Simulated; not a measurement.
System: CBr, charge 0, doublet. CBr (SMILES [C]Br, doublet).
B3LYP-D3(BJ)/def2-TZVP minimum from the program:
```xyz
2

C      0.0000     0.0000    -1.5630
Br     0.0000     0.0000     0.2679
```
Charge 0, spin multiplicity 2.

Total energies in cc-pVTZ, 11 correlated electrons, 15 frozen orbitals. UHF or UKS for unpaired electrons; spin-orbit terms are left out. Cores are frozen in correlated methods (noble-gas shells, and filled d and f shells in the p block). No relativity. Spin-orbit terms, left out, reach several kcal/mol for Br and I, and more for heavier atoms. The determinant of CBr ([C]Br, doublet) is a saddle point of the SCF energy; a lower one exists, but the two agree in SCF energy to about 0.001 eV, so this hardly touches the HF row.

| method | program | energy (Eh) | minus CCSDT(Q) (mEh) |
|---|---|---|---|
| HF | unnamed code | -2610.19680 | 311.34 |
| MP2 | unnamed code | -2610.46031 | 47.83 |
| CCSD | unnamed code | -2610.49083 | 17.31 |
| CCSD(T) | unnamed code | -2610.50576 | 2.38 |
| CCSDT(Q) | unnamed code | -2610.50814 | 0.00 |

Rough core times of the program's runs on a shared machine: CCSD(T) 40 s, CCSDT(Q) 4 min.
